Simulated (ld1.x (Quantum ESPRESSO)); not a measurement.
**Logarithmic derivatives: astatine, TM**

ld1.x (Quantum ESPRESSO) 7.5 input, shortened:

```
&input
   title='At', zed=85., rel=1, dft='PZ', iswitch=3,
   config='[Xe] 4f14 5d10 6s2 6p5'
 /
 &inputp
   pseudotype=2, tm=.true., lloc=-1, rcloc=1.30,
   nlcc=.true., rcore=0.85
 /
2
6S  1  0   2.00   0.00  1.40  1.40  0.0
6P  2  1   5.00   0.00  2.15  2.15  0.0
 &test
   configts(1)='6s2 6p5'
 /
```

The phase is arctan(r·u′/u) with u = r·R(r), unwrapped; energies in Ry, scanned from -3 to 5 Ry. A pole is an energy at which the radial function vanishes at the test radius. The pseudo phase is shifted by a multiple of π to meet the all-electron one at the reference energy, and phase errors are pseudo minus all-electron; the curves can meet again beyond the range given. Levels narrower than the energy grid can be missing from the lists of poles.

| channel | radius (bohr) | reference energy (Ry) | poles, all-electron | poles, pseudo | unbroken range about the reference energy with phases within 0.05 rad | phase error 1 Ry above the reference energy (rad) |
| --- | --- | --- | --- | --- | --- | --- |
| s | 2.34 | -1.45 | 0.08 | 0.05 | below 2.4 | -0.002 |
| p | 2.34 | -0.50 | 2.29 | 2.13 | below 3.9 | -0.004 |

Note: ghost states, extra bound levels that the all-electron valence spectrum of the same l lacks: s at -170.7 eV, p at -93.7 eV, d at -52.9 eV. A true bound ghost makes a file unfit for plane-wave use.

Phases in the p channel:

```json
{"E (Ry)": "-3.00", "all-electron": "1.245", "pseudo": "1.243"}
{"E (Ry)": "-2.52", "all-electron": "1.192", "pseudo": "1.190"}
{"E (Ry)": "-2.04", "all-electron": "1.109", "pseudo": "1.107"}
{"E (Ry)": "-1.56", "all-electron": "0.960", "pseudo": "0.957"}
{"E (Ry)": "-1.08", "all-electron": "0.636", "pseudo": "0.633"}
{"E (Ry)": "-0.60", "all-electron": "-0.110", "pseudo": "-0.111"}
{"E (Ry)": "-0.12", "all-electron": "-0.880", "pseudo": "-0.882"}
{"E (Ry)": "0.36", "all-electron": "-1.221", "pseudo": "-1.225"}
{"E (Ry)": "0.84", "all-electron": "-1.378", "pseudo": "-1.384"}
{"E (Ry)": "1.32", "all-electron": "-1.467", "pseudo": "-1.475"}
{"E (Ry)": "1.80", "all-electron": "-1.526", "pseudo": "-1.537"}
{"E (Ry)": "2.28", "all-electron": "-1.570", "pseudo": "-1.585"}
{"E (Ry)": "2.76", "all-electron": "-1.606", "pseudo": "-1.626"}
{"E (Ry)": "3.24", "all-electron": "-1.638", "pseudo": "-1.666"}
{"E (Ry)": "3.72", "all-electron": "-1.669", "pseudo": "-1.710"}
{"E (Ry)": "4.20", "all-electron": "-1.701", "pseudo": "-1.766"}
{"E (Ry)": "4.68", "all-electron": "-1.737", "pseudo": "-1.848"}
```

The calculation behind this took 3.2 s (wall time) on one thread (processor not recorded).
